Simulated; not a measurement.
Input file:

```yaml
crystal:
  periodic: [false, false, false]
  atoms:
    - { symbol: W, position_ang: [0.0, 0.0, 0.0] }
    - { symbol: H, position_ang: [0.0, 0.0, 1.97] }
    - { symbol: H, position_ang: [1.72, 0.0, 0.0] }
    - { symbol: H, position_ang: [0.0, 1.72, 0.0] }
    - { symbol: H, position_ang: [-1.72, 0.0, 0.0] }
    - { symbol: H, position_ang: [0.0, -1.72, 0.0] }
    - { symbol: H, position_ang: [0.0, 0.0, -1.72] }
    - { symbol: F, position_ang: [0.0, 0.0, 3.19] }
magnetization:
  spin_polarized: true
  initial_magnetization: 1
basis:
  gaussian: { orbitals: def2-SVP }
hamiltonian:
  xc: b3lyp
  dispersion: d4
relax:
  f_tol: 0.15
  max_steps: 25
  restrain:
    - { distance: [1, 7], at: 0.92, k: 30.0 }
    - { distance: [0, 1], at: 2.92, k: 30.0 }
```

Command:

```bash
$ dft run input.yaml --threads 2 --pin off --max-ram 3072MiB --backend cpu --events-out ev --progress --plain --runs-dir out
```

Hardware: 2 threads of Arm Neoverse V1, on a shared host.

Question: Roughly how long does this run take, and how much memory?

Answer: 110 s, with a peak of 0.23 GiB, for 8 ionic steps.
